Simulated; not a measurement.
Question: Numerical settings for neutral mendelevium, [Rn] 5f13 7s2. Calculated with a radial shooting solver on a logarithmic mesh with Libxc functionals: scalar-relativistic Kohn-Sham, BLYP, spin-polarised, spherical densities, point nucleus; open shells are filled with parallel spins first (spin-orbit coupling, left out, can overturn this in heavy ions). The defaults (mesh step 0.008 in ln r, mesh end at 40 bohr or more with all orbitals vanishing there, Anderson mixing 0.5 over 9 steps, residual threshold near 1e-9 with the energy settled to 1e-9 hartree or 1e-11 of itself, here a cap of 89 iterations) give E = -35655.448 hartree and 7s at -4.002 eV in 16 iterations. Run on one thread of a shared host, so times are rough (Arm Neoverse V1): 0.45 s of CPU time, 0.45 s wall, 16 iterations on 2728 mesh points. One setting is changed at a time: mesh step in ln r 0.005; mesh step in ln r 0.003; mesh step in ln r 0.03; mesh end (bohr) 12; mesh end (bohr) 8; residual threshold 0.1; residual threshold 1e-13; mixing 0.01; linear mixing, mixing 1; linear mixing, mixing 0.5; mixing history 2; iteration cap 8. Which runs fail to converge, and which converge to a wrong energy?

Answer: Not converged within the cap: mixing 0.01; linear mixing, mixing 1; iteration cap 8. Settings that end as converged yet miss the energy by more than 1 mhartree: mesh end (bohr) 8 (+0.0113 hartree).
